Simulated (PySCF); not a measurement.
Match the calculated data to a structure.

All candidates are C5H7F3O.

* Rotational structure: rotational constants A, B, C: 2.250, 1.324, 1.022 GHz [GFN2-xTB]
* Dipole: 2.95 D [B3LYP/def2-SVPD]
* UV, strongest line: among the 8 lowest singlet transitions: S2 at 7.27 eV (171 nm, f = 0.207) [TDDFT B3LYP/def2-SVPD]
* Polarisability: 67.4 au [B3LYP/def2-SVPD]
* Triplet: lowest triplet excitation (Tamm–Dancoff): 4.39 eV [TDA B3LYP/def2-SVPD]
* UV, first state: lowest singlet excitation: 7.12 eV (174 nm, f = 0.052) [TDDFT B3LYP/def2-SVPD]

Electronic properties: PySCF, gas phase, density fitting. Levels stand in brackets. The structure is a single GFN2-xTB conformer in the gas phase; no vibrational or solvent corrections.

Question: Which candidate is it?
A. `C=C[C@](C)(F)OC(F)F`
B. `FC(F)[C@@H]1CO[C@@H](F)C1`
C. `C[C@@H]1[C@@H](F)[C@H]1OC(F)F`

Answer: A. It is `C=C[C@](C)(F)OC(F)F`. Numbering: `[CH2:1]=[CH:2][C@:3]([CH3:4])([F:5])[O:6][CH:7]([F:8])[F:9]`. Its formula, C5H7F3O, gives 1 degree of unsaturation: 0 rings and 1 π bond in the structure found. S1 is mainly HOMO−1→LUMO (weight 0.78); the largest Löwdin shares of the orbital it empties are 0.35 on the ether oxygen, 0.13 on the alkene CH carbon, 0.12 on the sp3 C–F carbon and 0.10 on the alkyl fluorine, of the orbital it fills 0.36 on the terminal =CH2 carbon, 0.32 on the alkene CH carbon, 0.06 on a vinylic hydrogen and 0.05 on a vinylic hydrogen. The optimised geometry has point group C1 and is an asymmetric top.

The others, at the same levels:
- `FC(F)[C@@H]1CO[C@@H](F)C1` fails: its computed lowest singlet excitation is 7.72 eV (161 nm, f = 0.005) (against 7.12 eV), lowest triplet excitation (Tamm–Dancoff) is 7.62 eV (against 4.39 eV) and strongest line among the 8 lowest singlet transitions is S7 at 8.89 eV (139 nm, f = 0.020) (against S2 at 7.27 eV).
- `C[C@@H]1[C@@H](F)[C@H]1OC(F)F` fails: its computed lowest triplet excitation (Tamm–Dancoff) is 6.92 eV (against 4.39 eV), strongest line among the 8 lowest singlet transitions is S4 at 7.99 eV (155 nm, f = 0.010) (against S2 at 7.27 eV) and rotational constant A is 2.959 GHz (against 2.250 GHz).

Each candidate is one conformer, not necessarily the lowest. Dipoles, sizes and rotational constants follow the conformer. The torsions of the flexible species, by atom-mapped SMILES:
- `[CH2:1]=[CH:2][C@:3]([CH3:4])([F:5])[O:6][CH:7]([F:8])[F:9]`: C1–C2–C3–C4 -78°, C2–C3–O6–C7 60°, C3–O6–C7–F8 -97°
- `[CH3:1][C@@H:2]1[C@@H:3]([F:4])[C@H:5]1[O:6][CH:7]([F:8])[F:9]`: C3–C5–O6–C7 -72°, C5–O6–C7–F8 -68°

The conformers of `FC(F)[C@@H]1CO[C@@H](F)C1` aren't listed.

Cost: 3 timed runs behind this (TDDFT B3LYP/def2-SVPD; inputs of 16 atoms) took 96 s to 1.7 min of wall time each, on one thread of Arm Neoverse N1. The hosts were shared, so the times are rough.
